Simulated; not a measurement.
The nobelium ion No3+, configuration [Rn] 5f11.5 7s0.5 7p1 (fractional occupations, a model configuration).

Calculated with a radial shooting solver on a logarithmic mesh with Libxc functionals: scalar-relativistic Kohn-Sham, PBEsol, spin-polarised, spherical densities, point nucleus; open shells are filled with parallel spins first (spin-orbit coupling, left out, can overturn this in heavy ions).

Energy parts (hartree):
total: -36581.1741
kinetic: 45527.6804
electron-nucleus: -94790.2911
Hartree: 13243.5095
exchange-correlation: -562.0729

Orbitals (lengths in bohr, moments of r in powers of bohr; r(max) is where P^2 peaks; r(90%) holds 90 % of the orbital's charge):
orbital  occ.  eigenvalue (hartree)  r(90%)    r(max)
1s up       1             -5529.821  0.0217  0.006598
1s down     1             -5529.821  0.0217  0.006598
2s up       1             -1078.694  0.0764   0.04073
2s down     1             -1078.693  0.0764   0.04073
2p up       3             -856.1470  0.0770   0.03613
2p down     3             -856.1457  0.0770   0.03613
3s up       1             -282.1281   0.185    0.1164
3s down     1             -282.1123   0.185    0.1164
3p up       3             -221.8637   0.199    0.1221
3p down     3             -221.8467   0.199    0.1221
3d up       5             -178.3914   0.188    0.1004
3d down     5             -178.3777   0.188    0.1004
4s up       1             -77.15545   0.386    0.2580
4s down     1             -77.14448   0.386    0.2580
4p up       3             -57.59522   0.427    0.2816
4p down     3             -57.58564   0.427    0.2816
4d up       5             -41.03234   0.451    0.2840
4d down     5             -41.02161   0.450    0.2840
4f up       7             -24.49877   0.451    0.2420
4f down     7             -24.48290   0.451    0.2420
5s up       1             -19.16596   0.766    0.5226
5s down     1             -19.12005   0.766    0.5223
5p up       3             -12.85139   0.880    0.5882
5p down     3             -12.79465   0.879    0.5878
5d up       5              -7.10651    1.03    0.6536
5d down     5              -7.04306    1.03    0.6530
5f up       7              -1.84098    1.50    0.7733
5f down   4.5              -1.77885    1.51    0.7728
6s up       1              -3.91322    1.65     1.080
6s down     1              -3.85969    1.66     1.081
6p up       3              -2.36844    2.08     1.305
6p down     3              -2.32650    2.08     1.309
7s up     0.5              -1.10350    3.80     2.493
7s down     0              -1.04850    3.76     2.477
7p up       1              -0.78018    4.74     3.165

The highest occupied level is 7p up at -21.230 eV. The configuration is held as typed, so some empty levels lie below it. The density falls to 0.001 e/bohr^3 at r = 4.38 bohr.

Time and hardware: the run behind this took 0.41 s of wall time on one thread (processor not recorded).
